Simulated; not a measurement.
The gradient vanishes at this geometry of Ge3H5.

```xyz
8

Ge     0.1932     1.3524    -1.1643
Ge     1.9389     0.0545    -0.1911
Ge    -1.5473     0.0139     0.0326
H      1.9288    -0.6529     1.1861
H      3.4079     0.0604    -0.6805
H     -2.7112     0.9398     0.4467
H     -2.1387    -1.0388    -0.9292
H     -1.0714    -0.7291     1.2998
```
Charge 0, spin multiplicity 2.

Problem. Minimum or saddle, according to PBE0/def2-TZVP, unrestricted?

Solution. Minimum. Vibrational wavenumbers (cm⁻¹): 64, 75, 171, 234, 279, 305, 385, 402, 463, 785, 866, 874 (the lowest ones). Another start of this set ends 17.89 kJ/mol lower at this level ([GeH]1[GeH2][GeH2]1; Cs). At this point <S²> = 0.77.
